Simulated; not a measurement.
Trial structure: [Ge(OH)4]+ (intended: bonds 4 Ge–O, 4 H–O), torsions set: O1-Ge2-O3-H7 = 90 deg, O1-Ge2-O4-H8 = 180 deg.

```xyz
9

O      0.5445     1.4652    -0.7892
Ge     0.1115     0.0661     0.1206
O     -1.0266     0.3697     1.3789
O     -0.6205    -1.0531    -0.9636
O      1.5523    -0.5121     0.8613
H     -0.0553     1.7060    -1.4919
H     -1.9436     0.2851     1.1268
H     -0.9064    -1.8764    -0.5743
H      2.3438    -0.4507     0.3315
```
Charge +1, spin multiplicity 2.

Problem. Where does a relaxation with PBE0/def2-TZVP, unrestricted take it?

Solution. After 17 energy evaluations the energy has fallen by 18.4 kcal/mol and the intended bonds are there. The end point (C1): minimum. The set torsions now read 33, 166°.

Final geometry:
Bonds (Å): O1–Ge2 1.707, O1–H6 0.966, Ge2–O3 1.824, Ge2–O4 1.814, Ge2–O5 1.702, O3–H7 0.975, O4–H8 0.975, O5–H9 0.966; angles (°): Ge2–O1–H6 118.7, O1–Ge2–O3 119.3, O1–Ge2–O4 113.9, O1–Ge2–O5 119.0, O3–Ge2–O4 76.4, O3–Ge2–O5 106.2, O4–Ge2–O5 114.6, Ge2–O3–H7 117.4, Ge2–O4–H8 115.8, Ge2–O5–H9 116.9.

Another start of this set ends 0.36 kcal/mol lower at this level (same bonds; that end against this one: sorted bond angles differing by up to 8°; H–O–Ge–O torsions 24/29/79° against 5/19/24/33/68/77°; C2). At the end point <S²> = 0.76. Bonds are judged by distance (1.2 times the sum of covalent radii, 1.32 for bridging hydrogen, 1.5 where pieces are held stiffly; atoms across a flat four-ring of two O, N, S or halogen bridges, and doubly bridged s-block atoms, are not joined).
